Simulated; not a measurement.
Trend from Ac4+ to Lr4+: ionisation energy by Delta-SCF between NIST ground configurations, and size. Calculated with a radial shooting solver on a logarithmic mesh with Libxc functionals: Dirac Kohn-Sham, PBE, spin-unpolarised, spherical densities, point nucleus; open shells are shared between the two j in proportion to 2j + 1.

| species | configuration | IE (eV) | NIST (eV) | kind | -e(HOMO) (eV) | outermost | <r> outermost (bohr) | r at 0.001 e/bohr^3 (bohr) |
|---|---|---|---|---|---|---|---|---|
| Ac4+ | [Hg] 6p5 | 58.796 | 55 | theory | 50.446 (6p3/2) | 6p3/2 | 1.93 | 3.54 |
| Th4+ | [Rn] | 61.577 | 58 | theory | 52.758 (6p3/2) | 6p3/2 | 1.86 | 3.50 |
| Pa4+ | [Rn] 5f1 | 45.131 | 44.3 | theory | 37.361 (5f7/2) | 6p3/2 | 1.82 | 3.47 |
| U4+ | [Rn] 5f2 | 47.088 | 46 | theory | 39.097 (5f7/2) | 6p3/2 | 1.78 | 3.44 |
| Np4+ | [Rn] 5f3 | 48.942 | 48 | theory | 40.729 (5f7/2) | 6p3/2 | 1.75 | 3.41 |
| Pu4+ | [Rn] 5f4 | 50.708 | 49 | theory | 42.271 (5f7/2) | 6p3/2 | 1.72 | 3.37 |
| Am4+ | [Rn] 5f5 | 52.397 | 50 | theory | 43.736 (5f7/2) | 6p3/2 | 1.69 | 3.33 |
| Cm4+ | [Rn] 5f6 | 54.018 | 51 | theory | 45.133 (5f7/2) | 6p3/2 | 1.66 | 3.30 |
| Bk4+ | [Rn] 5f7 | 55.577 | 56 | theory | 46.467 (5f7/2) | 6p3/2 | 1.64 | 3.27 |
| Cf4+ | [Rn] 5f8 | 57.080 | 52 | theory | 47.744 (5f7/2) | 6p3/2 | 1.61 | 3.24 |
| Es4+ | [Rn] 5f9 | 58.531 | 54 | theory | 48.968 (5f7/2) | 6p3/2 | 1.59 | 3.21 |
| Fm4+ | [Rn] 5f10 | 59.933 | 55 | theory | 50.143 (5f7/2) | 6p3/2 | 1.57 | 3.18 |
| Md4+ | [Rn] 5f11 | 61.289 | 54 | theory | 51.270 (5f7/2) | 6p3/2 | 1.55 | 3.15 |
| No4+ | [Rn] 5f12 | 62.602 | 60 | theory | 52.353 (5f7/2) | 6p3/2 | 1.53 | 3.12 |
| Lr4+ | [Rn] 5f13 | 63.873 | 56 | theory | 53.392 (5f7/2) | 6p3/2 | 1.51 | 3.09 |

Reference values: NIST Atomic Spectra Database (exp. = measured, semi-emp. = semi-empirical, theory = theoretical value adopted there). Spin polarisation and multiplet splitting are left out, so open shells lie too high by an amount that depends on their filling. Sharing an open shell by 2j + 1 raises it above the true ground level by a part of the spin-orbit splitting, which enters the differences from NIST.

Beside tabulated values, note that spin-unpolarised runs miss the spin-polarisation part of the exchange energy of open shells.

Timing: 30 timed runs behind this took 0.24 to 0.29 s of wall time each (median 0.28 s), on one thread (processor not recorded).
